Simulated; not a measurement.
Reactions of C4H7N, SMILES `CC(C)C#N`.

Program: an electronic-structure code. Geometries: PBE0-D4/def2-TZVP. ΔE: electronic, gas phase. CCSD(T)/CBS adds triple-zeta CCSD(T) − MP2 to the extrapolated MP2 energy (def2 sets, frozen cores). This one scheme is used for every species. DFT in def2-TZVPP. Triplets are unrestricted, without spin–orbit coupling. For Ge, Se outer-core shells are correlated without core-valence functions, which leaves a few kJ/mol of doubt a bond. Scalar relativity is left out up to krypton. Each species was taken in one conformer, which may not be the lowest. Close contacts that the SMILES don't draw, and that count in the energies: O···B 1.66 Å in `BC(O)O`; O···B 1.65 Å in `BC(O)OC`.

| reaction | RPA@PBE/def2-TZVPP (kJ/mol) | MP2/CBS(def2) (kJ/mol) | r2SCAN-D4 (kJ/mol) | CCSD(T)/def2-SVP (kJ/mol) |
| --- | --- | --- | --- | --- |
| `CC(C)C#N` → `CCC#N` + `[CH2]` (triplet) | 424 | 455 | 415 | 425 |
| `CC(C)C#N` + `BC(O)O` → `BC(O)OC` + `CCC#N` | 38 | 50 | 39 | 39 |
| `CC(C)C#N` + H₂ → `CCC#N` + CH₄ | -61 | -58 | -66 | -63 |
| `CC(C)C#N` + H₂O → `CC(O)C#N` + CH₄ | 42 | 57 | 37 | 33 |
| `CC(C)C#N` + `O[SiH](F)[O][GeH3]` → `CO[SiH](F)[O][GeH3]` + `CCC#N` | 55 | 69 | 57 | 52 |
| `CC(C)C#N` + `CCC(C)O` → `CCC(O)CC` + `CCC#N` | 5 | 8 | 4 | 1 |
| `CC(C)C#N` → `CCC1=NC1` | 170 | 172 | 154 | 173 |
| `CC(C)C#N` + `CCO` → `CCOC#N` + `CCC` | 62 | 72 | 52 | 56 |
| `CC(C)C#N` + `N=C=[Se]` → `CN=C=[Se]` + `CCC#N` | 23 | 18 | 16 | 10 |
| `CC(C)C#N` + `CCS` → `CCSC(C)C` + `C#N` | 37 | 32 | 43 | 44 |

(1) Give the CCSD(T)/CBS values in the same order. (Estimate.)

Largest T1 diagnostic: 0.016, for `N=C=[Se]`.

Answers

(1) Computed: 440, 44, -63, 50, 62, 6, 170, 68, 18, 35 kJ/mol.

Wall times of runs on species here (2 to 18 atoms): PBE0-D4/def2-TZVPP single point (22 runs), 0.05 to 10 s each on 2 to 4 threads, plus one NVIDIA H100 GPU for 3 of the runs; PBE0-D4/def2-TZVP vibrational analysis (20 runs), 0.15 s to 3 min each on 2 to 4 threads, plus one NVIDIA H100 GPU for one of the runs. They ran on various AMD EPYC, Arm Neoverse and Intel Xeon processors (where recorded). Some hosts and some GPUs were shared with other jobs. The program was a development build.
